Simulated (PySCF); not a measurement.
CH8Ge2, SMILES [GeH2]([GeH3])[CH3]. Heavy atoms are numbered as in [CH3:1][GeH2:2][GeH3:3]. Hydrogens are named by the atom that carries them.

Geometry optimised at PBE-D3(BJ)/def2-SVP. This is a generated structure with no PubChem entry under its InChIKey; it may be hypothetical.

These are PBE/def2-TZVP (PySCF) values and carry that method's errors.

ESP charges are fitted to the potential on shells at 1.4 to 2.0 van der Waals radii. Atomic charges (e), one atom of each kind:

```tsv
atom	meta-Löwdin	Löwdin	ESP fit	Mulliken	IAO
C1 (CH3)	-0.53	-0.52	-0.60	-0.46	-0.66
Ge2 (GeH2)	0.26	0.22	0.41	0.08	0.35
Ge3 (GeH3)	0.07	0.16	-0.07	-0.03	0.15
H on C1	0.13	0.13	0.16	0.14	0.16
H on Ge2	-0.05	-0.04	-0.10	-0.01	-0.07
H on Ge3	-0.03	-0.05	-0.01	0.00	-0.06
```
